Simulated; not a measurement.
Values are calculated unless marked as measured or tabulated.
Species: Cl+. Configuration: [Ne] 3s2 3p4 (the NIST ground configuration). Code: a radial shooting solver on a logarithmic mesh with Libxc functionals. Model: scalar-relativistic Kohn-Sham, SCAN, spin-polarised, spherical densities, finite nucleus; open shells are filled with parallel spins first; meta-GGA in the generalised Kohn-Sham scheme; Fermi nuclear charge, rms radius 3.2611 fm.

Normalised radial functions P(r) = r R(r), r in bohr:

r,3p down
0.00424,0.0009
0.004781,0.0011
0.00539,0.0014
0.006127,0.0017
0.006908,0.0022
0.007788,0.0027
0.008781,0.0034
0.009901,0.0043
0.01116,0.0054
0.01259,0.0068
0.01419,0.0085
0.016,0.0106
0.01804,0.0132
0.0205,0.0167
0.02312,0.0207
0.02607,0.0257
0.02939,0.0317
0.03314,0.0390
0.03736,0.0478
0.04212,0.0583
0.0475,0.0708
0.05355,0.0856
0.06038,0.1028
0.06808,0.1226
0.07737,0.1466
0.08724,0.1718
0.09836,0.1994
0.1109,0.2291
0.125,0.2599
0.141,0.2906
0.159,0.3199
0.1792,0.3455
0.2021,0.3652
0.2278,0.3762
0.259,0.3751
0.292,0.3588
0.3292,0.3248
0.3712,0.2713
0.4185,0.1972
0.4718,0.1034
0.532,-0.0078
0.5998,-0.1318
0.6763,-0.2668
0.7625,-0.4022
0.8597,-0.5320
0.9771,-0.6522
1.102,-0.7372
1.242,-0.7915
1.401,-0.8084
1.579,-0.7897
1.78,-0.7383
2.007,-0.6602
2.263,-0.5636
2.552,-0.4596
2.877,-0.3568
3.27,-0.2553
3.687,-0.1756
4.157,-0.1130
4.687,-0.0676
5.285,-0.0373
5.959,-0.0188

3p down: eigenvalue -18.105 eV, 1 radial node at r = 0.528 bohr, <r> = 1.73 bohr, 90 % of the charge inside 2.69 bohr.

The run behind this took 0.15 s of wall time on one thread (processor not recorded).
